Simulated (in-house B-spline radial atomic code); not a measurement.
Spin-orbit splittings of orbital energies (j = l + 1/2 less j = l - 1/2) and ratios of mean radii (lower j over upper j) along the 30-electron series, configuration [Ar] 3d10 4s2. Computed with an all-electron radial atomic-structure program (B-spline basis): Dirac-Hartree-Fock, average of the configuration, finite nuclei.

For ions that NIST doesn't list, the configuration is carried over from the isoelectronic series.

| ion | Z | splitting of 3p (eV) | radius ratio of 3p | splitting of 3d (eV) | radius ratio of 3d | splitting of 2p (eV) | radius ratio of 2p |
| --- | --- | --- | --- | --- | --- | --- | --- |
| Rg81+ | 111 | 2624.63 | 0.82065 | 460.95 | 0.94516 | 10361.7 | 0.70885 |
| Cn82+ | 112 | 2766.79 | 0.81598 | 480.53 | 0.94409 | 10906.5 | 0.70168 |
| Fl84+ | 114 | ? | ? | ? | ? | ? | ? |
| Mc85+ | 115 | 3241.37 | 0.80118 | 543.16 | 0.94081 | 12724.6 | 0.67907 |
| Lv86+ | 116 | ? | ? | ? | ? | ? | ? |
| Ts87+ | 117 | 3602.95 | 0.79059 | 588.28 | 0.93856 | 14110.2 | 0.66306 |
| Og88+ | 118 | 3799.17 | 0.78507 | 611.89 | 0.93742 | 14862.6 | 0.65474 |

(1) Fill in the row of Fl84+.

(2) Fill in the row of Lv86+.

(3) With what power of Z does the column «splitting of 3p (eV)» change over this range?

Results:

(1) splitting of 3p (eV): 3074.63; radius ratio of 3p: 0.80625; splitting of 3d (eV): 521.63; radius ratio of 3d: 0.94192; splitting of 2p (eV): 12085.8; radius ratio of 2p: 0.68679.

(2) splitting of 3p (eV): 3417.21; radius ratio of 3p: 0.79596; splitting of 3d (eV): 565.37; radius ratio of 3d: 0.93969; splitting of 2p (eV): 13398.3; radius ratio of 2p: 0.67117.

(3) A fit of the logarithm of its size against log Z from Z = 111 to 118 has slope 6.04. An unscreened hydrogenic electron would give 4 at low Z; screening makes the apparent power larger near the neutral end, and relativity raises it again at high Z.

Timing: 7 timed runs behind this took 0.34 to 0.89 s of wall time each (median 0.56 s), on one thread (processor not recorded).
